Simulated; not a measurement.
Charge is removed step by step from the 6s1/2 level of the radium ion Ra2+, starting from [Rn]. Method: Dirac Kohn-Sham, LDA (Slater exchange, Perdew-Wang correlation), spin-unpolarised, spherical densities, finite nucleus; Fermi nuclear charge, rms radius 5.7211 fm; computed with a radial shooting solver on a logarithmic mesh with Libxc functionals.

| removed (e) | E - E(0) (eV) | eigenvalue (eV) | E minus straight line (eV) |
|---|---|---|---|
| 0 | 0.000 | -47.250 | 0.000 |
| 0.1 | 4.784 | -48.437 | -0.543 |
| 0.2 | 9.688 | -49.631 | -0.967 |
| 0.3 | 14.711 | -50.831 | -1.272 |
| 0.4 | 19.854 | -52.037 | -1.456 |
| 0.5 | 25.118 | -53.249 | -1.519 |
| 0.6 | 30.504 | -54.468 | -1.461 |
| 0.7 | 36.012 | -55.692 | -1.280 |
| 0.8 | 41.643 | -56.923 | -0.977 |
| 0.9 | 47.397 | -58.159 | -0.550 |
| 1 | 53.275 | -59.400 | 0.000 |

Removing the whole electron costs 53.275 eV by Delta-SCF, against 47.250 eV from minus the eigenvalue at the starting occupation. Slater's transition state (half an electron removed) gives 53.249 eV. Integrating minus the eigenvalue over the occupation (Janak's theorem) gives 53.275 eV. The mean slope of the eigenvalue, de/dn, is 12.2 eV per electron.

Run times: 11 timed runs behind this needed 0.15 to 0.16 s of wall time each (median 0.16 s), on one thread of Arm Neoverse V2. The hosts were shared with other jobs, which can slow a run.
